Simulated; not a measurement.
**Molecular dynamics of C3H7FSi2**

input.yaml

```yaml
crystal:
  periodic: [false, false, false]
  atoms:
    - { symbol: F, position_ang: [-1.583006, -1.558011, -0.41175] }
    - { symbol: Si, position_ang: [-0.364042, -0.527324, -0.246487] }
    - { symbol: Si, position_ang: [1.296528, -1.04177, -1.63941] }
    - { symbol: C, position_ang: [0.219081, -0.034209, 1.465706] }
    - { symbol: C, position_ang: [-0.485254, 1.132074, 1.425345] }
    - { symbol: C, position_ang: [-1.174506, 1.199945, 0.019973] }
    - { symbol: H, position_ang: [1.632735, -2.42057, -1.832729] }
    - { symbol: H, position_ang: [2.490967, -0.408574, -1.114397] }
    - { symbol: H, position_ang: [1.070377, -0.467875, -2.940815] }
    - { symbol: H, position_ang: [0.846049, -0.452654, 2.275166] }
    - { symbol: H, position_ang: [-0.453859, 1.859342, 2.223334] }
    - { symbol: H, position_ang: [-0.939204, 2.07783, -0.596537] }
    - { symbol: H, position_ang: [-2.276521, 1.151904, 0.117259] }
basis:
  gaussian: { orbitals: STO-3G }
hamiltonian:
  xc: pbe0
md:
  timestep: 3.0
  n_steps: 40
  ensemble: nvt_nose_hoover
  temperature: 500.0
  initial_velocities: maxwell_boltzmann
  seed: 175387
  nose_hoover: { tau: 100.0, chain_length: 1 }
scf:
  lower_state_search: "off"
```

Launched with:

```bash
$ dft run input.yaml --threads 1 --pin off --max-ram 2048MiB --backend cpu --events-out ev --progress --plain --runs-dir out
```

It goes on from the last frame of an earlier run, with new velocities.

Output, in part (step lines, the closing report, with atoms numbered from 0):

```
md step     0: t =     0.00 fs  T =   500.0 K  F+E_penalty+E_count = -21424.20714015 eV  E_kin = 0.710930 eV  conserved = -21423.49621016 eV  (13 SCF iters)
md step     1: t =     3.00 fs  T =   381.1 K  F+E_penalty+E_count = -21423.11578479 eV  E_kin = 0.541863 eV  conserved = -21422.57395097 eV  (18 SCF iters)
md step     2: t =     6.00 fs  T =   344.0 K  F+E_penalty+E_count = -21421.65026886 eV  E_kin = 0.489080 eV  conserved = -21421.16144388 eV  (19 SCF iters)
md step     3: t =     9.00 fs  T =  1119.0 K  F+E_penalty+E_count = -21423.29343682 eV  E_kin = 1.591089 eV  conserved = -21421.70315439 eV  (18 SCF iters)
md step     4: t =    12.00 fs  T = 20667.5 K  F+E_penalty+E_count = -21412.13255223 eV  E_kin = 29.386246 eV  conserved = -21382.45807164 eV  (23 SCF iters)
md step     5: t =    15.00 fs  T = 97190.3 K  F+E_penalty+E_count = -21405.09324696 eV  E_kin = 138.190928 eV  conserved = -21253.81980472 eV  (47 SCF iters)
md step     6: t =    18.00 fs  T = 63263.8 K  F+E_penalty+E_count = -21402.87162258 eV  E_kin = 89.952214 eV  conserved = -21253.60821419 eV  (41 SCF iters)
md step     7: t =    21.00 fs  T = 34097.8 K  F+E_penalty+E_count = -21404.78508345 eV  E_kin = 48.482351 eV  conserved = -21254.03470809 eV  (33 SCF iters)
md step     8: t =    24.00 fs  T = 16574.5 K  F+E_penalty+E_count = -21406.53624273 eV  E_kin = 23.566664 eV  conserved = -21254.29989783 eV  (33 SCF iters)
md step     9: t =    27.00 fs  T =  7401.1 K  F+E_penalty+E_count = -21406.86235610 eV  E_kin = 10.523363 eV  conserved = -21254.32603383 eV  (32 SCF iters)
md step    10: t =    30.00 fs  T =  3166.9 K  F+E_penalty+E_count = -21406.85064431 eV  E_kin = 4.502847 eV  conserved = -21254.29649411 eV  (32 SCF iters)
md step    11: t =    33.00 fs  T =  1405.1 K  F+E_penalty+E_count = -21407.00175643 eV  E_kin = 1.997835 eV  conserved = -21254.30001573 eV  (32 SCF iters)
md step    12: t =    36.00 fs  T =   738.8 K  F+E_penalty+E_count = -21407.40110631 eV  E_kin = 1.050474 eV  conserved = -21254.37614068 eV  (37 SCF iters)
md step    13: t =    39.00 fs  T =   451.5 K  F+E_penalty+E_count = -21407.72024917 eV  E_kin = 0.641956 eV  conserved = -21254.38639853 eV  (42 SCF iters)
md step    14: t =    42.00 fs  T =   286.0 K  F+E_penalty+E_count = -21407.92201869 eV  E_kin = 0.406644 eV  conserved = -21254.37737888 eV  (23 SCF iters)
md step    15: t =    45.00 fs  T =   184.8 K  F+E_penalty+E_count = -21408.08665443 eV  E_kin = 0.262716 eV  conserved = -21254.40083789 eV  (24 SCF iters)
md step    16: t =    48.00 fs  T =   110.4 K  F+E_penalty+E_count = -21408.16866464 eV  E_kin = 0.157010 eV  conserved = -21254.41148078 eV  (23 SCF iters)
md step    17: t =    51.00 fs  T =    69.0 K  F+E_penalty+E_count = -21408.21906778 eV  E_kin = 0.098170 eV  conserved = -21254.41273264 eV  (24 SCF iters)
md step    18: t =    54.00 fs  T =    47.0 K  F+E_penalty+E_count = -21408.25670842 eV  E_kin = 0.066805 eV  conserved = -21254.41142090 eV  (24 SCF iters)
md step    19: t =    57.00 fs  T =    33.8 K  F+E_penalty+E_count = -21408.28777497 eV  E_kin = 0.048034 eV  conserved = -21254.41211713 eV  (23 SCF iters)
md step    20: t =    60.00 fs  T =    24.4 K  F+E_penalty+E_count = -21408.31274820 eV  E_kin = 0.034759 eV  conserved = -21254.41498398 eV  (24 SCF iters)
md step    21: t =    63.00 fs  T =    17.9 K  F+E_penalty+E_count = -21408.33151799 eV  E_kin = 0.025438 eV  conserved = -21254.41737254 eV  (23 SCF iters)
md step    22: t =    66.00 fs  T =    13.7 K  F+E_penalty+E_count = -21408.34564579 eV  E_kin = 0.019417 eV  conserved = -21254.41832320 eV  (23 SCF iters)
md step    23: t =    69.00 fs  T =    11.0 K  F+E_penalty+E_count = -21408.35714099 eV  E_kin = 0.015603 eV  conserved = -21254.41859367 eV  (24 SCF iters)
md step    24: t =    72.00 fs  T =     9.1 K  F+E_penalty+E_count = -21408.36680705 eV  E_kin = 0.012888 eV  conserved = -21254.41873102 eV  (24 SCF iters)
md step    25: t =    75.00 fs  T =     7.6 K  F+E_penalty+E_count = -21408.37526468 eV  E_kin = 0.010805 eV  conserved = -21254.41909590 eV  (24 SCF iters)
md step    26: t =    78.00 fs  T =     6.4 K  F+E_penalty+E_count = -21408.38247480 eV  E_kin = 0.009151 eV  conserved = -21254.41939877 eV  (17 SCF iters)
md step    27: t =    81.00 fs  T =     5.6 K  F+E_penalty+E_count = -21408.38873656 eV  E_kin = 0.007934 eV  conserved = -21254.41954548 eV  (17 SCF iters)
md step    28: t =    84.00 fs  T =     5.0 K  F+E_penalty+E_count = -21408.39435040 eV  E_kin = 0.007083 eV  conserved = -21254.41956101 eV  (17 SCF iters)
md step    29: t =    87.00 fs  T =     4.6 K  F+E_penalty+E_count = -21408.39959433 eV  E_kin = 0.006489 eV  conserved = -21254.41956633 eV  (16 SCF iters)
md step    30: t =    90.00 fs  T =     4.2 K  F+E_penalty+E_count = -21408.40456250 eV  E_kin = 0.006042 eV  conserved = -21254.41959964 eV  (17 SCF iters)
md step    31: t =    93.00 fs  T =     4.0 K  F+E_penalty+E_count = -21408.40922569 eV  E_kin = 0.005652 eV  conserved = -21254.41963957 eV  (17 SCF iters)
md step    32: t =    96.00 fs  T =     3.7 K  F+E_penalty+E_count = -21408.41357583 eV  E_kin = 0.005292 eV  conserved = -21254.41966683 eV  (16 SCF iters)
md step    33: t =    99.00 fs  T =     3.5 K  F+E_penalty+E_count = -21408.41763776 eV  E_kin = 0.004964 eV  conserved = -21254.41967829 eV  (16 SCF iters)
md step    34: t =   102.00 fs  T =     3.3 K  F+E_penalty+E_count = -21408.42146207 eV  E_kin = 0.004673 eV  conserved = -21254.41968656 eV  (15 SCF iters)
md step    35: t =   105.00 fs  T =     3.1 K  F+E_penalty+E_count = -21408.42507839 eV  E_kin = 0.004414 eV  conserved = -21254.41969779 eV  (16 SCF iters)
md step    36: t =   108.00 fs  T =     2.9 K  F+E_penalty+E_count = -21408.42849398 eV  E_kin = 0.004172 eV  conserved = -21254.41971094 eV  (16 SCF iters)
md step    37: t =   111.00 fs  T =     2.8 K  F+E_penalty+E_count = -21408.43171331 eV  E_kin = 0.003943 eV  conserved = -21254.41972268 eV  (16 SCF iters)
md step    38: t =   114.00 fs  T =     2.6 K  F+E_penalty+E_count = -21408.43474674 eV  E_kin = 0.003727 eV  conserved = -21254.41973182 eV  (16 SCF iters)
md step    39: t =   117.00 fs  T =     2.5 K  F+E_penalty+E_count = -21408.43761050 eV  E_kin = 0.003526 eV  conserved = -21254.41973949 eV  (16 SCF iters)
md step    40: t =   120.00 fs  T =     2.3 K  F+E_penalty+E_count = -21408.44032013 eV  E_kin = 0.003340 eV  conserved = -21254.41974675 eV  (16 SCF iters)
Total energy: -21408.44034730 eV, -786.7456716012 hartree
Atom 0 at    -1.675705    -1.453266    -0.413946 Å, force     0.044857     0.181061    -0.010218 eV/Å
Atom 1 at    -0.322295    -0.524752    -0.362951 Å, force     0.163025     0.085727     0.018621 eV/Å
Atom 2 at     1.341375    -1.105182    -1.760546 Å, force     0.014914    -0.191649    -0.078684 eV/Å
Atom 3 at     0.031660     0.074852     1.436464 Å, force     0.086616     0.043589     0.004563 eV/Å
Atom 4 at    -0.762535     1.194664     1.345290 Å, force    -0.128005    -0.100899     0.019647 eV/Å
Atom 5 at    -0.521969     1.263017    -0.081790 Å, force    -0.129031     0.007035     0.049036 eV/Å
Atom 6 at     1.644901    -2.515098    -1.717853 Å, force    -0.007293    -0.008452     0.003447 eV/Å
Atom 7 at     2.517942    -0.362964    -1.377578 Å, force     0.005386    -0.012013    -0.011011 eV/Å
Atom 8 at     1.001168    -0.749651    -3.117820 Å, force    -0.002197    -0.013100    -0.004661 eV/Å
Atom 9 at     9.516607    -3.299076    13.345490 Å, force    -0.001883     0.000356    -0.001169 eV/Å
Atom 10 at    -1.102371     1.943281     2.069153 Å, force    -0.024478    -0.011831     0.006322 eV/Å
Atom 11 at     0.128683     2.055209    -0.493603 Å, force    -0.023796     0.020532     0.002938 eV/Å
Atom 12 at   -14.240089     1.191766    -1.400145 Å, force     0.001883    -0.000355     0.001169 eV/Å
Dipole moment:     0.078892    -0.037407    -0.346176 e Å
```

The run went to its last step. The conserved energy changed by up to 13000 meV per atom, so the integration failed: the time step of 3 fs is too long for the fastest motions that this run met, and the later frames carry no physical meaning.

Parted: C4–H10 1.11 → 15.59 Å, C6–H13 1.11 → 13.78 Å. It ends as C3H5FSi2 + H + H. Pairs count as bonded within 1.25 times the sum of covalent radii (0.12 Å more for H–H).

Last frame:

```xyz
13
Properties=species:S:1:pos:R:3
F -1.676 -1.453 -0.414
Si -0.322 -0.525 -0.363
Si 1.341 -1.105 -1.760
C 0.032 0.075 1.437
C -0.762 1.195 1.345
C -0.522 1.263 -0.082
H 1.645 -2.515 -1.718
H 2.518 -0.363 -1.378
H 1.001 -0.750 -3.118
H 9.517 -3.299 13.345
H -1.102 1.943 2.069
H 0.129 2.055 -0.494
H -14.240 1.192 -1.400
```

Time of the run: 86 s on 1 thread of Arm Neoverse V2, with other jobs on the host, peak memory 0.11 GiB.
